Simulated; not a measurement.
Q: These are the eigenvalues of the occupied orbitals of an atom or ion with whole-number occupations (eV). Method: scalar-relativistic Kohn-Sham, LB94 model potential, spin-polarised, spherical densities, finite nucleus; Fermi nuclear charge, rms radius of each element as measured or else 0.836 A^(1/3) + 0.57 fm; computed with a radial shooting solver on a logarithmic mesh with Libxc functionals.

| orbital | eigenvalue |
|---|---|
| 1s | -105940.0 |
| 2s | -24761.98 |
| 2p | -22071.83 |
| 3s | -10173.63 |

Which element is it, and in what charge state? The configuration may be excited. Open shells, if any, are filled with parallel spins first.

A: Z = 86, radon, charge +74: Rn74+ in [Ne] 3s2. The list shows which subshells hold electrons but not how many an open one holds; the 1s level, -3893.2 hartree, gives Z - s = 88.2 by -(Z - s)^2/2, which with screening and relativity narrows Z to a few neighbours, and the depths of the outer levels then fix element, charge and occupations together.

Timing: the calculation behind this took 0.16 s of wall time on one thread (processor not recorded).
